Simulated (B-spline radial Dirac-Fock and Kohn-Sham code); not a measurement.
## Widths and yields of inner-shell holes in Cf⁺

System: Cf⁺, configuration 1s2 2s2 2p6 3s2 3p6 3d10 4s2 4p6 4d10 4f14 5s2 5p6 5d10 5f10 6s2 6p6 7s1.

Method: independent-particle rates on relativistic LDA orbitals of the hole state (multipoles up to L = 3, Coulomb Auger matrix elements, transition energies from Dirac-Fock). Computed with a radial B-spline solver.

Partial widths are in eV. Coster-Kronig decay leaves a hole in the same principal shell; its rates are the weakest part of the model, often 1.5 to 2.5 times too large and more for N holes. Holes without an open Auger channel, or with an unreliable SCF state, are not listed.

| hole | radiative | Auger | Coster-Kronig | total | fluorescence yield | lifetime (fs) |
| --- | --- | --- | --- | --- | --- | --- |
| K | 117 | 2.31 | 0 | 119 | 0.981 | 0.00552 |
| L1 | 3.41 | 2.33 | 11.4 | 17.2 | 0.198 | 0.0383 |
| L2 | 5.81 | 3.15 | 2.49 | 11.4 | 0.508 | 0.0575 |
| L3 | 4.81 | 4.92 | 0 | 9.73 | 0.494 | 0.0677 |
| M1 | 0.172 | 1.80 | 18.3 | 20.3 | 0.00846 | 0.0325 |
| M2 | 0.182 | 1.90 | 13.6 | 15.7 | 0.0116 | 0.0419 |
| M3 | 0.205 | 2.80 | 8.76 | 11.8 | 0.0174 | 0.0560 |
| M4 | 0.279 | 3.87 | 0.412 | 4.56 | 0.0612 | 0.144 |
| M5 | 0.255 | 4.16 | 0 | 4.42 | 0.0578 | 0.149 |
| N1 | 0.0113 | 0.560 | 15.1 | 15.6 | 0.000720 | 0.0421 |
| N2 | 0.0136 | 0.600 | 11.8 | 12.4 | 0.00110 | 0.0532 |
| N3 | 0.00929 | 0.688 | 8.81 | 9.51 | ? | ? |
| N4 | 0.00641 | 0.825 | 6.05 | 6.88 | 0.000931 | 0.0956 |
| N5 | 0.00493 | 0.943 | 5.64 | 6.59 | 0.000749 | 0.0999 |
| N6 | 0.000218 | 0.657 | 0 | 0.657 | 0.000331 | 1.00 |
| N7 | 0.000193 | 0.736 | 0 | 0.736 | 0.000263 | 0.894 |

Question: What are the fluorescence yield and the lifetime of the N3 hole?

Answer: The yield is the radiative width over the total, 0.000977, and the lifetime is ħ/Γ = 0.0692 fs.
